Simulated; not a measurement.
# Energy profile

The step: CH₄AlF ([CH3][AlH][F]) + NH₃ → CH₅AlFN ([CH3][Al]([NH2])[F]) + H₂; bonds formed: H2–H5; dative contacts that become bonds: Al1–N6; bonds broken: Al1–H2, H5–N6 (atoms numbered as in the saddle structure below).

Al1  (-0.598, -0.083, -0.145)
H2  (-0.821, 1.520, 0.665)
C3  (0.689, 0.040, -1.588)
F4  (-2.125, -0.696, -0.356)
H5  (-0.419, 0.888, 1.349)
N6  (0.011, -0.413, 1.610)
H7  (0.281, 0.582, -2.445)
H8  (1.601, 0.558, -1.276)
H9  (0.979, -0.955, -1.942)
H10  (-0.580, -0.889, 2.278)
H11  (0.983, -0.551, 1.852)
(Å)

Electronic energies by CCSD(T) at an estimated basis limit (MP2 extrapolated from triple and quadruple zeta, plus CCSD(T) − MP2 in triple zeta), on PBE0-D4/def2-TZVP structures; CH7AlFN, singlet; no counterpoise correction. Basis: def2-TZVPP and def2-QZVPP; cores frozen in the correlated methods. Extrapolation: Hartree–Fock as exp(−7.88 √X), correlation as X^−2.97.

**Question.** Give the profile in eV, counted from the separated reactants. (Judge from chemistry; the value comes from the calculation.)

**Answer.** Computed:
```
                                                                                                                    point      eV
      separated: CH4AlF (linked as [CH3][AlH][F]; Al1, H2, C3, F4, H7, H8, H9; singlet) + NH3 (H5, N6, H10, H11; singlet)   0.000
                                                                                                          start structure  -1.289
                                                                                                                   saddle   0.108
                                                                                                            end structure  -0.862
separated: CH5AlFN (linked as [CH3][Al]([NH2])[F]; Al1, C3, F4, N6, H7, H8, H9, H10, H11; singlet) + H2 (H2, H5; singlet)  -0.814
```

T1 diagnostic: at most 0.012.

The step is the kind of exchange with an N–H group that builds nitride films in atomic layer and chemical vapour deposition.

For scale, one of the runs: CCSD(T)/def2-TZVPP, 233 basis functions, launched by `dft run in.yaml --threads 4 --pin off --events-out ev --progress --plain --max-ram 9574MiB`. Hardware: 4 CPU threads of an Intel Xeon, shared host. Wall time 69 s; peak host memory 4.2 GiB.
